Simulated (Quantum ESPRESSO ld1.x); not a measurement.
Values are calculated unless marked as measured or tabulated.
Problem. The aim is the protactinium ion Pa2+ in [Rn] 5f2 6d1. What will ld1.x (Quantum ESPRESSO 7.5) do with this input?

```
 &input
    zed=91.0,
    iswitch=1,
    rel=1,
    lsd=1,
    dft='PW',
    config='[Pd] 5f2 6d1',
    prefix='ld1',
    max_out_wfc=37,
    file_charge='ld1.rho',
 /
```

Solution. Refused. The program stops in el_config with "wrong core: Pd": the cores known are He, Ne, Ar, Kr, Xe, Hg and Rn.

Output (excerpt):

```
     Program LD1 v.7.5 starts

 %%%%%%%%%%%%%%%%%%%%%%%%%%%%%%%%%%%%%%%%%%%%%%%%%%%%%%%%%%%%%%%%%%%%%%%%%%%%%%
     Error in routine el_config (1):
     wrong core: Pd
 %%%%%%%%%%%%%%%%%%%%%%%%%%%%%%%%%%%%%%%%%%%%%%%%%%%%%%%%%%%%%%%%%%%%%%%%%%%%%%

     stopping ...
```

Run on one thread of a shared host, so times are rough (Intel(R) Xeon(R) Processor @ 2.60GHz): 0.47 s of CPU time, 0.48 s wall.
